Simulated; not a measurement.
Results of a calculation; reference values are marked as such.
Species: U+. Configuration: [Rn] 5f(5/2: 3, 7/2: 0) 6d(3/2: 1, 5/2: 0) 7s1 (not the ground configuration). Level of theory: Dirac Kohn-Sham, relativistic LDA (MacDonald-Vosko exchange, VWN5 correlation), spin-unpolarised, spherical densities, finite nucleus; Fermi nuclear charge, rms radius 5.8571 fm (a radial shooting solver on a logarithmic mesh with Libxc functionals).

X-ray form factor f0, the Fourier transform of the density (f0(0) = 91):

sin(theta)/lambda (1/angstrom)  f0 (electrons)
0.05                                    89.606
0.1                                     86.097
0.15                                    81.677
0.2                                     77.102
0.25                                    72.690
0.3                                     68.576
0.4                                     61.382
0.5                                     55.380
0.6                                     50.231
0.8                                     41.823
1                                       35.405
1.25                                    29.217
1.5                                     24.319
2                                       17.698

Run time: the run behind this took 0.23 s on one thread (processor not recorded).
